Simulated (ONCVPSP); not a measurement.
**chlorine (Cl) ONCV: all-electron and pseudo phase curves**

chlorine (Cl), optimised norm-conserving Vanderbilt (ONCV), made with ONCVPSP 4.0.1 (PBE, scalar-relativistic). Core [Ne], reference 3s2 3p5. Waves: 3s: rc 1.30 bohr, ncon 4, nbas 8, qcut 6.1 1/bohr, 2 projectors, debl 3.7 Ha; 3p: rc 1.10 bohr, ncon 4, nbas 7, qcut 7.7 1/bohr, 2 projectors, debl 1.5 Ha. Local part: polynomial inside 0.70 bohr (lpopt 5, dvloc0 1 Ha). Core correction: none.

The phase is arctan(r·R′/R) of the radial function R(r), unwrapped; energies in Ha, scanned from -2 to 5 Ha. A pole is an energy at which the radial function vanishes at the test radius. The pseudo phase is shifted by a multiple of π to meet the all-electron one at the reference energy, and phase errors are pseudo minus all-electron; the curves can meet again beyond the range given. Levels narrower than the energy grid can be missing from the lists of poles.

```json
{"channel": "s", "radius (bohr)": "1.32", "reference energy (Ha)": "-0.76", "poles, all-electron": "3.20", "poles, pseudo": "3.20, 4.40", "unbroken range about the reference energy with phases within 0.05 rad": "below 4.3", "phase error 1 Ha above the reference energy (rad)": "-0.000"}
{"channel": "p", "radius (bohr)": "1.12", "reference energy (Ha)": "-0.32", "poles, all-electron": "none", "poles, pseudo": "none", "unbroken range about the reference energy with phases within 0.05 rad": "the whole range", "phase error 1 Ha above the reference energy (rad)": "+0.000"}
```

Note: ghosts flagged at negative energy: p at -121.8 eV; GHOST(+) flagged for s at 118.6 eV. A true bound ghost makes a file unfit for plane-wave use.

Phases in the p channel:

```tsv
E (Ha)	all-electron	pseudo
-1.98	0.707	0.711
-1.80	0.643	0.647
-1.62	0.572	0.574
-1.44	0.491	0.493
-1.26	0.401	0.402
-1.08	0.301	0.301
-0.90	0.191	0.191
-0.72	0.072	0.073
-0.54	-0.051	-0.051
-0.36	-0.177	-0.177
-0.18	-0.302	-0.302
0.00	-0.421	-0.421
0.18	-0.533	-0.533
0.36	-0.635	-0.635
0.54	-0.727	-0.727
0.72	-0.810	-0.810
0.90	-0.883	-0.883
1.08	-0.947	-0.947
1.26	-1.005	-1.005
1.44	-1.056	-1.056
1.62	-1.101	-1.101
1.80	-1.141	-1.141
1.98	-1.177	-1.177
2.16	-1.210	-1.210
2.34	-1.240	-1.239
2.52	-1.266	-1.266
2.70	-1.291	-1.290
2.88	-1.313	-1.313
3.06	-1.334	-1.333
3.24	-1.353	-1.352
3.42	-1.371	-1.369
3.60	-1.387	-1.386
3.78	-1.403	-1.401
3.96	-1.417	-1.415
4.14	-1.431	-1.429
4.32	-1.444	-1.441
4.50	-1.456	-1.453
4.68	-1.468	-1.464
4.86	-1.479	-1.475
```

Timing: the ONCVPSP run behind this took 2.8 s of wall time on one thread (processor not recorded).
